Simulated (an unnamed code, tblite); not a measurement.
Removing an electron: Be(CN)2 (BeC2N2). Total charge 0; singlet. Geometry: B3LYP-D4/def2-TZVP. The unnamed code, gas phase; energy differences of separate SCF runs; the oxidised species was run as a doublet alone.

| atom | x (Å) | y (Å) | z (Å) |
| --- | --- | --- | --- |
| Be1 | 0.008 | 0.002 | -0.004 |
| C2 | 0.760 | -0.577 | 1.338 |
| N3 | 1.283 | -0.982 | 2.284 |
| C4 | -0.755 | 0.577 | -1.341 |
| N5 | -1.296 | 0.980 | -2.277 |

The xTB rows come from tblite. Correlated methods freeze 4 core orbitals. HOMO above LUMO, or a gap near zero within one spin, warns that the state may not be the lowest or that an electron is smeared out.

Question: Estimate orbital energies and vertical ionisation energies at: GFN1-xTB; GFN2-xTB; HF/def2-TZVPP; PBE-D4/def2-TZVP; r2SCAN-D4/def2-TZVP; PBE0-D4/def2-TZVP; MP2/def2-TZVPP; CCSD/def2-TZVPP; CCSD(T)/def2-TZVPP.

Answer: 
| level | −HOMO (eV) | vertical IE (eV) | −LUMO (eV) | HOMO–LUMO gap (eV) | remarks |
| --- | --- | --- | --- | --- | --- |
| GFN1-xTB | 12.71 | 16.04 | 8.66 | 4.05 | – |
| GFN2-xTB | 11.30 | 15.07 | 8.14 | 3.16 | – |
| HF/def2-TZVPP | – | 11.89 | – | – | – |
| PBE-D4/def2-TZVP | 9.06 | 12.23 | 3.74 | 5.32 | gap within one spin near zero (+1 doublet) |
| r2SCAN-D4/def2-TZVP | 9.48 | 12.43 | 3.47 | 6.01 | – |
| PBE0-D4/def2-TZVP | 10.54 | 12.72 | 2.88 | 7.65 | – |
| MP2/def2-TZVPP | – | 13.99 | – | – | – |
| CCSD/def2-TZVPP | – | 13.40 | – | – | – |
| CCSD(T)/def2-TZVPP | – | 13.53 | – | – | – |

Relaxing the oxidised species (B3LYP-D4/def2-TZVP) changes its energy by -0.07 eV at PBE-D4/def2-TZVP, so the adiabatic ionisation energy to this nearest minimum is 12.16 eV. At PBE0-D4/def2-TZVP it is 12.62 eV. The gap within one spin of the relaxed charge 1 doublet nearly closes, so an electron or hole may be smeared out by delocalisation error.    Raw xTB energy differences between charge states are shifted by several eV; the methods need an empirical correction for them.

Wall times with 5 atoms in the input: PBE0-D4/def2-TZVP single point in the unnamed code (2 runs), 1 to 3.8 s each on 4 threads; PBE-D4/def2-TZVP single point in the unnamed code (3 runs), 0.65 to 7.5 s each on 4 threads; r2SCAN-D4/def2-TZVP single point in the unnamed code (2 runs), 1.3 to 11 s each on 4 threads; CCSD(T)/def2-TZVPP single point in the unnamed code (2 runs), 9 to 68 s each on 4 threads. They ran on Arm Neoverse V1. Each time covers all that its run computed. The hosts were shared, so the times are rough. The unnamed code was a development build.
